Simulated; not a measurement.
The gradient vanishes at this geometry of HfI4 (point group D4h).

```xyz
5

Hf     0.0000     0.0000     0.0000
I      2.7569     0.0000     0.0000
I      0.0000     2.7569     0.0000
I     -2.7569     0.0000     0.0000
I      0.0000    -2.7569     0.0000
```
Charge 0, spin multiplicity 1.

Minimum or saddle, according to PBE-D3(BJ)/def2-TZVP with def2 ECPs, restricted as run?

First-order saddle, 49i cm⁻¹. Harmonic wavenumbers (cm⁻¹): 49i, 30, 66, 66, 81, 130, 155, 196, 196. The lowest imaginary mode moves mainly I2, I3, I4, I5. Stepping along it and relaxing lowers the energy by 193.3 kJ/mol: the bonds are kept, in a shape that is tetrahedral (that point against this one: Hf–I 2.69 against 2.76 Å; sorted bond angles differing by up to 71°), and the point group is then Td (minimum). The finite-difference Hessian keeps the D3 coordination weights fixed. Spin–orbit coupling is left out, which matters for heavy atoms.
